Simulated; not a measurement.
`N=CC[TeH]` + `[CH3][ZnH]` → `[CH3][Zn][TeH]` + `CC=N`  (formal exchange of groups at a Te–C bond)

Isolated molecules relaxed with PBE0-D4/def2-TZVP; ΔE leaves out vibrations. CBS: MP2 limit from def2 TZ/QZ plus the TZ coupled-cluster correction, frozen cores. def2 core potentials past Kr. For Te outer-core shells are correlated without core-valence functions, which leaves a few kJ/mol of doubt a bond. Scalar relativity is left out up to krypton. Each species was taken in one conformer, which may not be the lowest.

`N=CC[TeH]`:

Cartesian coordinates in Å:
```
N -1.693 0.724 -0.599
C -0.560 0.648 -0.041
C -0.007 -0.661 0.377
Te 1.663 -1.206 -0.886
H -1.919 1.689 -0.837
H 0.082 1.517 0.148
H -0.751 -1.448 0.273
H 0.389 -0.646 1.392
H 2.796 -0.618 0.172
```

`[CH3][ZnH]`:

Cartesian coordinates in Å:
```
C 0.664 -0.075 0.235
Zn -1.156 0.132 -0.409
H 0.958 0.772 0.859
H 0.768 -0.984 0.833
H 1.370 -0.140 -0.597
H -2.604 0.296 -0.922
```

`[CH3][Zn][TeH]`:

Cartesian coordinates in Å:
```
C -0.739 -1.180 -0.106
Zn 0.277 0.407 0.368
Te 1.581 2.442 0.980
H -1.752 -1.121 0.295
H -0.802 -1.276 -1.192
H -0.258 -2.076 0.291
H 1.693 2.804 -0.636
```

`CC=N`:

Cartesian coordinates in Å:
```
C 0.092 -0.292 -0.761
C 0.170 -0.088 0.716
N -0.370 0.824 1.403
H -0.331 -1.276 -0.986
H -0.520 0.474 -1.241
H 1.094 -0.274 -1.199
H 0.770 -0.824 1.262
H -0.905 1.456 0.804
```

```json
{"species": "`N=CC[TeH]`", "HF/def2-QZVPP energy (Eh)": "-400.12733"}
{"species": "`[CH3][ZnH]`", "HF/def2-QZVPP energy (Eh)": "-1818.02923"}
{"species": "`[CH3][Zn][TeH]`", "HF/def2-QZVPP energy (Eh)": "-2085.09072"}
{"species": "`CC=N`", "HF/def2-QZVPP energy (Eh)": "-133.13634"}
```

Work out ΔE.

ΔE = (-2085.09072) + (-133.13634) − (-400.12733) − (-1818.02923) = -0.07050 Eh = -185.1 kJ/mol. CCSD(T)/CBS gives -163.0 kJ/mol.

Largest T1 diagnostic among the species: 0.014.

Leaving LDA and LC-ωPBE aside and taking each functional with its dispersion term where it has one, the values, not all of them listed here, spread over 23.1 kJ/mol, from r2SCAN0-D4 to revPBE-D4. LDA lies +4.1 kJ/mol from PBE without D4. At CCSD(T), def2-SVP lies −9.1 kJ/mol from the extrapolated value and def2-TZVPP +9.0 kJ/mol. The D4 term adds +7.2 kJ/mol with B3LYP and +3.7 kJ/mol with PBE0; it sums over pairs of atoms, weighted by their polarisabilities, and B3LYP, whose exchange is more repulsive, gets the larger term.

B3LYP here is the variant with VWN-RPA as its local correlation; programs differ in this.

Wall times of runs on species here (6 to 9 atoms): revPBE-D4/def2-TZVPP single point (4 runs), 0.75 to 1.6 s each; PBE0-D4/def2-TZVPP single point (4 runs), 1 to 2.4 s each; r2SCAN0-D4/def2-TZVPP single point (4 runs), 1.8 to 4.1 s each; CCSD(T)/def2-SVP single point (2 runs), 0.8 to 4.7 s each; PBE0-D4/def2-TZVP relaxation (4 runs), 3.7 to 43 s each; CCSD(T)/def2-TZVPP single point (2 runs), 12 s to 2 min each. They ran on 2 to 4 threads of Arm Neoverse V1 or Arm Neoverse V2 (where recorded). Some hosts were shared, and the program was a development build.
